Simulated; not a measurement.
Molecular dynamics of C2H7AlFN

Input file:

```yaml
crystal:
  periodic: [false, false, false]
  atoms:
    - { symbol: "N", position_ang: [-1.322429, 0.490233, 1.108157] }
    - { symbol: C, position_ang: [-0.247702, -0.366211, 0.519153] }
    - { symbol: Al, position_ang: [1.557919, 0.372242, 0.388635] }
    - { symbol: C, position_ang: [-0.256689, -0.542544, -1.031631] }
    - { symbol: F, position_ang: [1.062642, -0.016563, -1.398335] }
    - { symbol: H, position_ang: [-1.257872, 1.43153, 0.636465] }
    - { symbol: H, position_ang: [-2.252072, 0.122347, 0.764334] }
    - { symbol: H, position_ang: [-0.325188, -1.359809, 0.984593] }
    - { symbol: H, position_ang: [2.719483, -0.534444, 0.651908] }
    - { symbol: H, position_ang: [1.694262, 1.864117, 0.399071] }
    - { symbol: H, position_ang: [-0.289017, -1.58558, -1.410544] }
    - { symbol: H, position_ang: [-1.006438, 0.069684, -1.577706] }
basis:
  gaussian: { orbitals: STO-3G }
hamiltonian:
  xc: pbe0
md:
  timestep: 0.5
  n_steps: 80
  ensemble: nve_milne
  temperature: 400.0
  initial_velocities: maxwell_boltzmann
  seed: 819752
  masses: [{ species: H, mass: 2.014 }]
```

Run as:

```bash
$ dft run input.yaml --threads 1 --pin off --max-ram 2048MiB --backend cpu --events-out ev --progress --plain --runs-dir out
```

It starts from a relaxed structure.

Output, in part (step lines, the closing report, with atoms numbered from 0):

```
md step     0: t =     0.00 fs  T =   400.0 K  F+E_penalty+E_count = -12818.58519254 eV  E_kin = 0.517040 eV  conserved = -12818.06815254 eV  (21 SCF iters)
md step     1: t =     0.50 fs  T =   389.1 K  F+E_penalty+E_count = -12818.57070959 eV  E_kin = 0.502909 eV  conserved = -12818.06780104 eV  (26 SCF iters)
md step     2: t =     1.00 fs  T =   358.8 K  F+E_penalty+E_count = -12818.53201135 eV  E_kin = 0.463795 eV  conserved = -12818.06821636 eV  (26 SCF iters)
md step     3: t =     1.50 fs  T =   316.3 K  F+E_penalty+E_count = -12818.47710623 eV  E_kin = 0.408874 eV  conserved = -12818.06823209 eV  (26 SCF iters)
md step     4: t =     2.00 fs  T =   268.5 K  F+E_penalty+E_count = -12818.41524766 eV  E_kin = 0.347030 eV  conserved = -12818.06821729 eV  (26 SCF iters)
md step     5: t =     2.50 fs  T =   222.1 K  F+E_penalty+E_count = -12818.35528786 eV  E_kin = 0.287075 eV  conserved = -12818.06821331 eV  (26 SCF iters)
md step     6: t =     3.00 fs  T =   182.8 K  F+E_penalty+E_count = -12818.30456780 eV  E_kin = 0.236342 eV  conserved = -12818.06822587 eV  (18 SCF iters)
md step     7: t =     3.50 fs  T =   154.7 K  F+E_penalty+E_count = -12818.26823823 eV  E_kin = 0.200019 eV  conserved = -12818.06821937 eV  (19 SCF iters)
md step     8: t =     4.00 fs  T =   139.8 K  F+E_penalty+E_count = -12818.24894640 eV  E_kin = 0.180727 eV  conserved = -12818.06821895 eV  (19 SCF iters)
md step     9: t =     4.50 fs  T =   138.1 K  F+E_penalty+E_count = -12818.24671355 eV  E_kin = 0.178496 eV  conserved = -12818.06821761 eV  (19 SCF iters)
md step    10: t =     5.00 fs  T =   147.6 K  F+E_penalty+E_count = -12818.25898204 eV  E_kin = 0.190759 eV  conserved = -12818.06822295 eV  (20 SCF iters)
md step    11: t =     5.50 fs  T =   164.5 K  F+E_penalty+E_count = -12818.28090836 eV  E_kin = 0.212682 eV  conserved = -12818.06822623 eV  (26 SCF iters)
md step    12: t =     6.00 fs  T =   183.9 K  F+E_penalty+E_count = -12818.30590355 eV  E_kin = 0.237691 eV  conserved = -12818.06821259 eV  (26 SCF iters)
md step    13: t =     6.50 fs  T =   199.9 K  F+E_penalty+E_count = -12818.32656993 eV  E_kin = 0.258343 eV  conserved = -12818.06822702 eV  (26 SCF iters)
md step    14: t =     7.00 fs  T =   207.3 K  F+E_penalty+E_count = -12818.33614562 eV  E_kin = 0.267913 eV  conserved = -12818.06823292 eV  (26 SCF iters)
md step    15: t =     7.50 fs  T =   202.8 K  F+E_penalty+E_count = -12818.33034037 eV  E_kin = 0.262125 eV  conserved = -12818.06821587 eV  (26 SCF iters)
md step    16: t =     8.00 fs  T =   186.4 K  F+E_penalty+E_count = -12818.30921364 eV  E_kin = 0.240975 eV  conserved = -12818.06823824 eV  (26 SCF iters)
md step    17: t =     8.50 fs  T =   162.5 K  F+E_penalty+E_count = -12818.27826784 eV  E_kin = 0.210017 eV  conserved = -12818.06825078 eV  (22 SCF iters)
md step    18: t =     9.00 fs  T =   138.8 K  F+E_penalty+E_count = -12818.24771145 eV  E_kin = 0.179468 eV  conserved = -12818.06824380 eV  (26 SCF iters)
md step    19: t =     9.50 fs  T =   124.6 K  F+E_penalty+E_count = -12818.22934552 eV  E_kin = 0.161083 eV  conserved = -12818.06826277 eV  (19 SCF iters)
md step    20: t =    10.00 fs  T =   126.6 K  F+E_penalty+E_count = -12818.23185131 eV  E_kin = 0.163584 eV  conserved = -12818.06826734 eV  (19 SCF iters)
md step    21: t =    10.50 fs  T =   145.9 K  F+E_penalty+E_count = -12818.25684679 eV  E_kin = 0.188588 eV  conserved = -12818.06825858 eV  (19 SCF iters)
md step    22: t =    11.00 fs  T =   177.8 K  F+E_penalty+E_count = -12818.29811085 eV  E_kin = 0.229859 eV  conserved = -12818.06825200 eV  (26 SCF iters)
md step    23: t =    11.50 fs  T =   213.7 K  F+E_penalty+E_count = -12818.34442038 eV  E_kin = 0.276181 eV  conserved = -12818.06823912 eV  (26 SCF iters)
md step    24: t =    12.00 fs  T =   244.4 K  F+E_penalty+E_count = -12818.38418387 eV  E_kin = 0.315952 eV  conserved = -12818.06823185 eV  (26 SCF iters)
md step    25: t =    12.50 fs  T =   263.8 K  F+E_penalty+E_count = -12818.40921770 eV  E_kin = 0.340997 eV  conserved = -12818.06822050 eV  (26 SCF iters)
md step    26: t =    13.00 fs  T =   269.2 K  F+E_penalty+E_count = -12818.41621769 eV  E_kin = 0.348000 eV  conserved = -12818.06821727 eV  (26 SCF iters)
md step    27: t =    13.50 fs  T =   261.5 K  F+E_penalty+E_count = -12818.40620324 eV  E_kin = 0.337978 eV  conserved = -12818.06822479 eV  (26 SCF iters)
md step    28: t =    14.00 fs  T =   243.5 K  F+E_penalty+E_count = -12818.38299601 eV  E_kin = 0.314776 eV  conserved = -12818.06821969 eV  (26 SCF iters)
md step    29: t =    14.50 fs  T =   219.3 K  F+E_penalty+E_count = -12818.35172015 eV  E_kin = 0.283501 eV  conserved = -12818.06821905 eV  (26 SCF iters)
md step    30: t =    15.00 fs  T =   193.0 K  F+E_penalty+E_count = -12818.31775908 eV  E_kin = 0.249536 eV  conserved = -12818.06822339 eV  (26 SCF iters)
md step    31: t =    15.50 fs  T =   168.6 K  F+E_penalty+E_count = -12818.28614590 eV  E_kin = 0.217926 eV  conserved = -12818.06822020 eV  (26 SCF iters)
md step    32: t =    16.00 fs  T =   149.3 K  F+E_penalty+E_count = -12818.26119877 eV  E_kin = 0.192980 eV  conserved = -12818.06821910 eV  (26 SCF iters)
md step    33: t =    16.50 fs  T =   137.7 K  F+E_penalty+E_count = -12818.24619882 eV  E_kin = 0.177980 eV  conserved = -12818.06821909 eV  (20 SCF iters)
md step    34: t =    17.00 fs  T =   135.3 K  F+E_penalty+E_count = -12818.24304797 eV  E_kin = 0.174826 eV  conserved = -12818.06822181 eV  (20 SCF iters)
md step    35: t =    17.50 fs  T =   142.1 K  F+E_penalty+E_count = -12818.25195425 eV  E_kin = 0.183732 eV  conserved = -12818.06822214 eV  (20 SCF iters)
md step    36: t =    18.00 fs  T =   157.0 K  F+E_penalty+E_count = -12818.27119733 eV  E_kin = 0.202979 eV  conserved = -12818.06821791 eV  (24 SCF iters)
md step    37: t =    18.50 fs  T =   177.1 K  F+E_penalty+E_count = -12818.29711511 eV  E_kin = 0.228890 eV  conserved = -12818.06822538 eV  (26 SCF iters)
md step    38: t =    19.00 fs  T =   198.2 K  F+E_penalty+E_count = -12818.32444166 eV  E_kin = 0.256216 eV  conserved = -12818.06822614 eV  (25 SCF iters)
md step    39: t =    19.50 fs  T =   215.7 K  F+E_penalty+E_count = -12818.34708980 eV  E_kin = 0.278870 eV  conserved = -12818.06821933 eV  (26 SCF iters)
md step    40: t =    20.00 fs  T =   225.3 K  F+E_penalty+E_count = -12818.35943212 eV  E_kin = 0.291204 eV  conserved = -12818.06822835 eV  (26 SCF iters)
md step    41: t =    20.50 fs  T =   224.1 K  F+E_penalty+E_count = -12818.35795072 eV  E_kin = 0.289719 eV  conserved = -12818.06823191 eV  (26 SCF iters)
md step    42: t =    21.00 fs  T =   212.4 K  F+E_penalty+E_count = -12818.34282418 eV  E_kin = 0.274593 eV  conserved = -12818.06823084 eV  (26 SCF iters)
md step    43: t =    21.50 fs  T =   193.8 K  F+E_penalty+E_count = -12818.31871634 eV  E_kin = 0.250474 eV  conserved = -12818.06824222 eV  (26 SCF iters)
md step    44: t =    22.00 fs  T =   174.6 K  F+E_penalty+E_count = -12818.29393032 eV  E_kin = 0.225680 eV  conserved = -12818.06825024 eV  (26 SCF iters)
md step    45: t =    22.50 fs  T =   162.0 K  F+E_penalty+E_count = -12818.27770278 eV  E_kin = 0.209447 eV  conserved = -12818.06825573 eV  (26 SCF iters)
md step    46: t =    23.00 fs  T =   161.1 K  F+E_penalty+E_count = -12818.27654138 eV  E_kin = 0.208286 eV  conserved = -12818.06825501 eV  (26 SCF iters)
md step    47: t =    23.50 fs  T =   172.7 K  F+E_penalty+E_count = -12818.29148961 eV  E_kin = 0.223235 eV  conserved = -12818.06825415 eV  (26 SCF iters)
md step    48: t =    24.00 fs  T =   193.2 K  F+E_penalty+E_count = -12818.31800249 eV  E_kin = 0.249747 eV  conserved = -12818.06825532 eV  (26 SCF iters)
md step    49: t =    24.50 fs  T =   216.7 K  F+E_penalty+E_count = -12818.34838927 eV  E_kin = 0.280153 eV  conserved = -12818.06823656 eV  (26 SCF iters)
md step    50: t =    25.00 fs  T =   237.4 K  F+E_penalty+E_count = -12818.37513271 eV  E_kin = 0.306903 eV  conserved = -12818.06822974 eV  (26 SCF iters)
md step    51: t =    25.50 fs  T =   251.4 K  F+E_penalty+E_count = -12818.39321920 eV  E_kin = 0.324983 eV  conserved = -12818.06823651 eV  (27 SCF iters)
md step    52: t =    26.00 fs  T =   257.2 K  F+E_penalty+E_count = -12818.40066368 eV  E_kin = 0.332441 eV  conserved = -12818.06822267 eV  (26 SCF iters)
md step    53: t =    26.50 fs  T =   254.9 K  F+E_penalty+E_count = -12818.39776819 eV  E_kin = 0.329545 eV  conserved = -12818.06822307 eV  (26 SCF iters)
md step    54: t =    27.00 fs  T =   245.9 K  F+E_penalty+E_count = -12818.38608600 eV  E_kin = 0.317854 eV  conserved = -12818.06823172 eV  (26 SCF iters)
md step    55: t =    27.50 fs  T =   231.7 K  F+E_penalty+E_count = -12818.36775070 eV  E_kin = 0.299529 eV  conserved = -12818.06822183 eV  (22 SCF iters)
md step    56: t =    28.00 fs  T =   214.3 K  F+E_penalty+E_count = -12818.34528339 eV  E_kin = 0.277063 eV  conserved = -12818.06821995 eV  (26 SCF iters)
md step    57: t =    28.50 fs  T =   196.0 K  F+E_penalty+E_count = -12818.32157891 eV  E_kin = 0.253356 eV  conserved = -12818.06822313 eV  (26 SCF iters)
md step    58: t =    29.00 fs  T =   179.2 K  F+E_penalty+E_count = -12818.29979609 eV  E_kin = 0.231575 eV  conserved = -12818.06822112 eV  (25 SCF iters)
md step    59: t =    29.50 fs  T =   166.2 K  F+E_penalty+E_count = -12818.28303792 eV  E_kin = 0.214818 eV  conserved = -12818.06822008 eV  (20 SCF iters)
md step    60: t =    30.00 fs  T =   159.1 K  F+E_penalty+E_count = -12818.27382945 eV  E_kin = 0.205610 eV  conserved = -12818.06821933 eV  (20 SCF iters)
md step    61: t =    30.50 fs  T =   158.9 K  F+E_penalty+E_count = -12818.27356640 eV  E_kin = 0.205341 eV  conserved = -12818.06822492 eV  (20 SCF iters)
md step    62: t =    31.00 fs  T =   165.5 K  F+E_penalty+E_count = -12818.28211486 eV  E_kin = 0.213891 eV  conserved = -12818.06822372 eV  (26 SCF iters)
md step    63: t =    31.50 fs  T =   177.5 K  F+E_penalty+E_count = -12818.29767895 eV  E_kin = 0.229461 eV  conserved = -12818.06821841 eV  (26 SCF iters)
md step    64: t =    32.00 fs  T =   192.5 K  F+E_penalty+E_count = -12818.31706129 eV  E_kin = 0.248834 eV  conserved = -12818.06822774 eV  (26 SCF iters)
md step    65: t =    32.50 fs  T =   207.4 K  F+E_penalty+E_count = -12818.33634409 eV  E_kin = 0.268117 eV  conserved = -12818.06822711 eV  (26 SCF iters)
md step    66: t =    33.00 fs  T =   219.4 K  F+E_penalty+E_count = -12818.35188009 eV  E_kin = 0.283658 eV  conserved = -12818.06822168 eV  (25 SCF iters)
md step    67: t =    33.50 fs  T =   226.8 K  F+E_penalty+E_count = -12818.36133888 eV  E_kin = 0.293106 eV  conserved = -12818.06823323 eV  (26 SCF iters)
md step    68: t =    34.00 fs  T =   229.1 K  F+E_penalty+E_count = -12818.36436901 eV  E_kin = 0.296132 eV  conserved = -12818.06823656 eV  (26 SCF iters)
md step    69: t =    34.50 fs  T =   227.6 K  F+E_penalty+E_count = -12818.36247563 eV  E_kin = 0.294240 eV  conserved = -12818.06823579 eV  (26 SCF iters)
md step    70: t =    35.00 fs  T =   224.2 K  F+E_penalty+E_count = -12818.35802623 eV  E_kin = 0.289783 eV  conserved = -12818.06824293 eV  (26 SCF iters)
md step    71: t =    35.50 fs  T =   220.2 K  F+E_penalty+E_count = -12818.35288117 eV  E_kin = 0.284635 eV  conserved = -12818.06824664 eV  (25 SCF iters)
md step    72: t =    36.00 fs  T =   216.1 K  F+E_penalty+E_count = -12818.34760221 eV  E_kin = 0.279355 eV  conserved = -12818.06824754 eV  (26 SCF iters)
md step    73: t =    36.50 fs  T =   211.7 K  F+E_penalty+E_count = -12818.34183555 eV  E_kin = 0.273592 eV  conserved = -12818.06824367 eV  (22 SCF iters)
md step    74: t =    37.00 fs  T =   206.8 K  F+E_penalty+E_count = -12818.33552478 eV  E_kin = 0.267280 eV  conserved = -12818.06824507 eV  (26 SCF iters)
md step    75: t =    37.50 fs  T =   202.4 K  F+E_penalty+E_count = -12818.32982212 eV  E_kin = 0.261575 eV  conserved = -12818.06824719 eV  (26 SCF iters)
md step    76: t =    38.00 fs  T =   200.0 K  F+E_penalty+E_count = -12818.32673722 eV  E_kin = 0.258497 eV  conserved = -12818.06824051 eV  (26 SCF iters)
md step    77: t =    38.50 fs  T =   200.7 K  F+E_penalty+E_count = -12818.32771637 eV  E_kin = 0.259475 eV  conserved = -12818.06824165 eV  (26 SCF iters)
md step    78: t =    39.00 fs  T =   204.3 K  F+E_penalty+E_count = -12818.33231475 eV  E_kin = 0.264073 eV  conserved = -12818.06824218 eV  (26 SCF iters)
md step    79: t =    39.50 fs  T =   208.7 K  F+E_penalty+E_count = -12818.33805440 eV  E_kin = 0.269821 eV  conserved = -12818.06823374 eV  (26 SCF iters)
md step    80: t =    40.00 fs  T =   211.5 K  F+E_penalty+E_count = -12818.34157646 eV  E_kin = 0.273349 eV  conserved = -12818.06822777 eV  (23 SCF iters)
Total energy: -12818.34159384 eV, -471.0653649898 hartree
Atom 0 at    -1.322517     0.485900     1.086456 Å, force    -2.828968     0.042891     0.039706 eV/Å
Atom 1 at    -0.251518    -0.332201     0.549624 Å, force     0.756709    -1.698171    -1.096355 eV/Å
Atom 2 at     1.554504     0.341813     0.395111 Å, force     0.275123    -0.341227    -0.321456 eV/Å
Atom 3 at    -0.230132    -0.582509    -1.007849 Å, force     0.259113     0.442819     0.308272 eV/Å
Atom 4 at     1.030909     0.036707    -1.433730 Å, force     0.135611     0.193060     0.743587 eV/Å
Atom 5 at    -1.193331     1.439621     0.732926 Å, force     0.581908     1.532711    -0.236959 eV/Å
Atom 6 at    -2.289180     0.282254     0.606944 Å, force     1.583331    -0.466559     0.790054 eV/Å
Atom 7 at    -0.297754    -1.317138     1.031350 Å, force    -0.099281    -0.187177     0.038535 eV/Å
Atom 8 at     2.760039    -0.521310     0.614836 Å, force    -0.176273    -0.161996    -0.041334 eV/Å
Atom 9 at     1.681046     1.789610     0.455896 Å, force     0.123384     1.101697     0.017331 eV/Å
Atom 10 at    -0.129726    -1.615095    -1.362631 Å, force    -0.262878    -0.671423     0.088739 eV/Å
Atom 11 at    -1.037848    -0.079289    -1.556695 Å, force    -0.347778     0.213374    -0.330119 eV/Å
Dipole moment:    -0.244706    -0.152538    -0.603455 e Å
```

The run went to its last step. The conserved energy stayed within 0.029 meV per atom of its start (net change -0.0062 meV per atom), so the integration is sound. A run of 0.04 ps of so small a system gives no equilibrium averages. Limits of this set-up: minimal basis.

The same pairs are bonded in the first frame and the last. Pairs count as bonded within 1.25 times the sum of covalent radii (0.12 Å more for H–H).

Last frame:

```xyz
12
Properties=species:S:1:pos:R:3
N -1.323 0.486 1.087
C -0.252 -0.332 0.550
Al 1.554 0.342 0.395
C -0.230 -0.583 -1.008
F 1.031 0.037 -1.434
H -1.193 1.440 0.733
H -2.289 0.282 0.607
H -0.298 -1.317 1.031
H 2.760 -0.521 0.615
H 1.681 1.790 0.456
H -0.130 -1.615 -1.363
H -1.038 -0.079 -1.557
```

Time of the run: 8.9 min on 1 CPU thread of a shared host.
